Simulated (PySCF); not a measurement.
PySCF input (TPSSh/def2-TZVPD):

```python
from pyscf import gto, scf, dft

mol = gto.M(
    atom='''
    F     1.72715667   -0.68083241    0.03696662
    S     0.19289089    0.32406552    0.04439435
    F    -1.42173473    1.19395524    0.03332705
    F    -0.64833907   -1.08923931   -0.14921696
    ''',
    basis='def2-tzvpd',
    charge=-1,
    spin=0,
    verbose=4,
)

mf = dft.RKS(mol, xc='tpssh').density_fit(auxbasis='def2-universal-jkfit')
mf.grids.level = 3
mf.conv_tol = 1e-9
mf.max_cycle = 100
mf.max_memory = 1500
mf.kernel()
if not mf.converged:
    mf = mf.newton()
    mf.kernel(mf.make_rdm1())
mf.analyze()
```

Output:

```
PySCF version 2.14.0

[INPUT] verbose = 4
[INPUT] num. atoms = 4
[INPUT] num. electrons = 44
[INPUT] charge = -1
[INPUT] spin (= nelec alpha-beta = 2S) = 0
[INPUT] symmetry False subgroup None
[INPUT] Mole.unit = angstrom
[INPUT] Symbol           X                Y                Z      unit          X                Y                Z       unit  Magmom
[INPUT]  1 F      1.727156670000  -0.680832410000   0.036966620000 AA    3.263853080516  -1.286586791628   0.069856787551 Bohr   0.0
[INPUT]  2 S      0.192890890000   0.324065520000   0.044394350000 AA    0.364510954024   0.612395079215   0.083893162978 Bohr   0.0
[INPUT]  3 F     -1.421734730000   1.193955240000   0.033327050000 AA   -2.686689261482   2.256248408589   0.062978997040 Bohr   0.0
[INPUT]  4 F     -0.648339070000  -1.089239310000  -0.149216960000 AA   -1.225183278155  -2.058363980010  -0.281979187540 Bohr   0.0

nuclear repulsion = 176.265074030834
number of shells = 58
number of NR pGTOs = 237
number of NR cGTOs = 166
basis = def2-tzvpd
ecp = {}

******** <class 'pyscf.df.df_jk.DFRKS'> ********
method = DFRKS
initial guess = minao
damping factor = 0
level_shift factor = 0
DIIS = <class 'pyscf.scf.diis.CDIIS'>
diis_start_cycle = 1
diis_space = 8
diis_damp = 0
SCF conv_tol = 1e-09
SCF conv_tol_grad = None
SCF max_cycles = 100
direct_scf = False
XC library pyscf.dft.libxc version 7.1.2
    S. Lehtola, C. Steigemann, M. J. T. Oliveira, and M. A. L. Marques,  SoftwareX 7, 1–5 (2018)
XC functionals = tpssh
    V. N. Staroverov, G. E. Scuseria, J. Tao, and J. P. Perdew,  J. Chem. Phys. 119, 12129 (2003)
radial grids:
    Treutler-Ahlrichs [JCP 102, 346 (1995); DOI:10.1063/1.469408] (M4) radial grids

becke partition: Becke, JCP 88, 2547 (1988); DOI:10.1063/1.454033
pruning grids: <function nwchem_prune>
grids dens level: 3
symmetrized grids: False
atomic radii adjust function: <function treutler_atomic_radii_adjust>
small_rho_cutoff = 0
Set gradient conv threshold to 3.16228e-05
Initial guess from minao.
tot grids = 61672
******** <class 'pyscf.df.df.DF'> ********
auxbasis = def2-universal-jkfit
init E= -697.933263035145
  HOMO = -0.23954450506595  LUMO = -0.0999079315694683  gap/eV = 3.79970
cycle= 1 E= -697.745279069606  delta_E= 0.188  |g|=    1  |ddm|= 1.58
  HOMO = 0.0723409028483219  LUMO = 0.153258142827915  gap/eV = 2.20187
cycle= 2 E= -696.997423802024  delta_E= 0.748  |g|= 2.35  |ddm|= 1.68
  HOMO = 0.00671472595246314  LUMO = 0.143473478100049  gap/eV = 3.72140
cycle= 3 E= -697.903114804676  delta_E= -0.906  |g|= 0.19  |ddm|= 1.23
[...]
cycle= 10 E= -697.909371922948  delta_E= -2.18e-10  |g|= 2.54e-05  |ddm|= 3.34e-05
  HOMO = -0.00801435237178794  LUMO = 0.133808800261284  gap/eV = 3.85920
Extra cycle  E= -697.909371922378  delta_E= 5.7e-10  |g|= 6.37e-05  |ddm|= 4.45e-05
converged SCF energy = -697.909371922378
**** SCF Summaries ****
Total Energy =                        -697.909371922377659
Nuclear Repulsion Energy =             176.265074030834143
One-electron Energy =                -1330.192172402988945
Two-electron Energy =                  456.017726449777115
Two-electron Coulomb Energy =          513.319325040022932
DFT Exchange-Correlation Energy =      -57.301598590245831
HOMO-LUMO gap [eV] =                     3.859204552871889
**** MO energy ****
MO #1   energy= -88.6163923765946  occ= 2
MO #2   energy= -24.412691471101   occ= 2
MO #3   energy= -24.3407835026458  occ= 2
MO #4   energy= -24.3407605795455  occ= 2
MO #5   energy= -7.74542671888253  occ= 2
MO #6   energy= -5.69967512020337  occ= 2
MO #7   energy= -5.69751129826495  occ= 2
MO #8   energy= -5.68054588154844  occ= 2
MO #9   energy= -0.981388856517775 occ= 2
MO #10  energy= -0.883503383395115 occ= 2
MO #11  energy= -0.883487082919865 occ= 2
MO #12  energy= -0.476935605509631 occ= 2
MO #13  energy= -0.275356687507573 occ= 2
MO #14  energy= -0.271386214961534 occ= 2
MO #15  energy= -0.235901455382443 occ= 2
MO #16  energy= -0.200611926722537 occ= 2
MO #17  energy= -0.154264542704182 occ= 2
MO #18  energy= -0.148069304705365 occ= 2
MO #19  energy= -0.145931182479684 occ= 2
MO #20  energy= -0.131764836122508 occ= 2
MO #21  energy= -0.0998791947162104 occ= 2
MO #22  energy= -0.00801435237178794 occ= 2
MO #23  energy= 0.133808800261284  occ= 0
MO #24  energy= 0.15780930686586   occ= 0
MO #25  energy= 0.164967384115385  occ= 0
MO #26  energy= 0.168566787065205  occ= 0
MO #27  energy= 0.185670205740692  occ= 0
MO #28  energy= 0.22453235667074   occ= 0
MO #29  energy= 0.226957940370947  occ= 0
MO #30  energy= 0.252790227685508  occ= 0
MO #31  energy= 0.25535613929814   occ= 0
MO #32  energy= 0.274140726992133  occ= 0
MO #33  energy= 0.279639792759369  occ= 0
MO #34  energy= 0.290524399830245  occ= 0
MO #35  energy= 0.316294491032894  occ= 0
MO #36  energy= 0.322591721414245  occ= 0
MO #37  energy= 0.33305398299632   occ= 0
MO #38  energy= 0.370976725674466  occ= 0
MO #39  energy= 0.392730141914698  occ= 0
MO #40  energy= 0.42101576641366   occ= 0
MO #41  energy= 0.435662322906972  occ= 0
MO #42  energy= 0.437372713202816  occ= 0
MO #43  energy= 0.465931007779896  occ= 0
MO #44  energy= 0.466109163566422  occ= 0
MO #45  energy= 0.498715040767877  occ= 0
MO #46  energy= 0.582048743978049  occ= 0
MO #47  energy= 0.600821861678611  occ= 0
MO #48  energy= 0.610562083416262  occ= 0
MO #49  energy= 0.614524721009103  occ= 0
MO #50  energy= 0.647198768424396  occ= 0
MO #51  energy= 0.667231581487158  occ= 0
MO #52  energy= 0.669896630923047  occ= 0
MO #53  energy= 0.680274087468708  occ= 0
MO #54  energy= 0.720638863777159  occ= 0
MO #55  energy= 0.727881157580603  occ= 0
MO #56  energy= 0.772436110611997  occ= 0
MO #57  energy= 0.807999763552067  occ= 0
MO #58  energy= 0.809734145984374  occ= 0
MO #59  energy= 0.821286088479931  occ= 0
MO #60  energy= 0.829207477768522  occ= 0
MO #61  energy= 0.841986613397763  occ= 0
MO #62  energy= 0.856677793212971  occ= 0
MO #63  energy= 0.864760777285015  occ= 0
MO #64  energy= 0.871178455197526  occ= 0
MO #65  energy= 0.88691605503246   occ= 0
MO #66  energy= 0.888789200689778  occ= 0
MO #67  energy= 0.946856926256337  occ= 0
MO #68  energy= 0.949426294526948  occ= 0
MO #69  energy= 0.98493855837854   occ= 0
MO #70  energy= 1.0672622385843    occ= 0
MO #71  energy= 1.14834165395132   occ= 0
MO #72  energy= 1.14842115964052   occ= 0
MO #73  energy= 1.16895923554048   occ= 0
MO #74  energy= 1.21298357867153   occ= 0
MO #75  energy= 1.22043584150603   occ= 0
MO #76  energy= 1.23254864027808   occ= 0
MO #77  energy= 1.24940166960223   occ= 0
MO #78  energy= 1.36129870930759   occ= 0
MO #79  energy= 1.39752814664557   occ= 0
MO #80  energy= 1.5288119626856    occ= 0
MO #81  energy= 1.56958877803198   occ= 0
MO #82  energy= 1.75678635761597   occ= 0
MO #83  energy= 1.76575232747858   occ= 0
MO #84  energy= 1.86756267881187   occ= 0
MO #85  energy= 1.87577283067716   occ= 0
MO #86  energy= 1.94095254528326   occ= 0
MO #87  energy= 1.94141188994059   occ= 0
MO #88  energy= 1.95761457907019   occ= 0
MO #89  energy= 1.99651313921267   occ= 0
MO #90  energy= 1.99990925244494   occ= 0
MO #91  energy= 2.05723859474821   occ= 0
MO #92  energy= 2.07954885833063   occ= 0
MO #93  energy= 2.11341134211896   occ= 0
MO #94  energy= 2.29380535121411   occ= 0
MO #95  energy= 2.31846583872789   occ= 0
MO #96  energy= 2.45007951812252   occ= 0
MO #97  energy= 2.46699458767372   occ= 0
MO #98  energy= 2.4742234781964    occ= 0
MO #99  energy= 2.4790905357506    occ= 0
MO #100 energy= 2.49067286029669   occ= 0
MO #101 energy= 2.49769483487821   occ= 0
MO #102 energy= 2.51481325845018   occ= 0
MO #103 energy= 2.54774923165748   occ= 0
MO #104 energy= 2.56308296403334   occ= 0
MO #105 energy= 2.747841298995     occ= 0
MO #106 energy= 2.76587151771981   occ= 0
MO #107 energy= 2.78813693667691   occ= 0
```
